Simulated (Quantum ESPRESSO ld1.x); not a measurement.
The numbers below are computed, except where a source is named.
Species: Fm54+. Configuration: [Kr] 4d10.

Code: ld1.x of Quantum ESPRESSO 7.5. Model: Dirac Kohn-Sham, PBEsol, spin-unpolarised, spherical densities, point nucleus.

Energy parts (hartree):
| part | energy |
|---|---|
| total | -32823.97 |
| kinetic | 43152.35 |
| electron-nucleus | -82299.68 |
| Hartree | 6760.21 |
| exchange-correlation | -436.85 |

Orbitals (lengths in bohr, moments of r in powers of bohr; r(90%) holds 90 % of the orbital's charge):
orbital  occ.  eigenvalue (hartree)  r(90%)      <r^2>
1s1/2       2              -5339.45  0.0224  0.0002040
2s1/2       2              -1112.26  0.0787   0.002965
2p1/2       2              -1078.10  0.0677   0.002003
2p3/2       4              -862.982  0.0828   0.003160
3s1/2       2              -361.865   0.190    0.01902
3p1/2       2              -346.729   0.182    0.01693
3p3/2       4              -295.200   0.209    0.02267
3d3/2       4              -272.705   0.186    0.01680
3d5/2       6              -262.792   0.193    0.01828
4s1/2       2              -160.253   0.375    0.07828
4p1/2       2              -153.425   0.373    0.07618
4p3/2       4              -136.959   0.414    0.09488
4d3/2       4              -126.802   0.405    0.08799
4d5/2       6              -123.643   0.415    0.09299

The highest occupied level is 4d5/2 at -3364.5 eV. The density falls to 0.001 e/bohr^3 at r = 0.82 bohr. Summed over all electrons, <r^2> = 1.961 bohr^2, which gives a Langevin (diamagnetic) susceptibility term of -1.55 x 10^-6 cm^3/mol.

Run time: the calculation behind this needed 0.67 s (wall time) on one thread (processor not recorded).
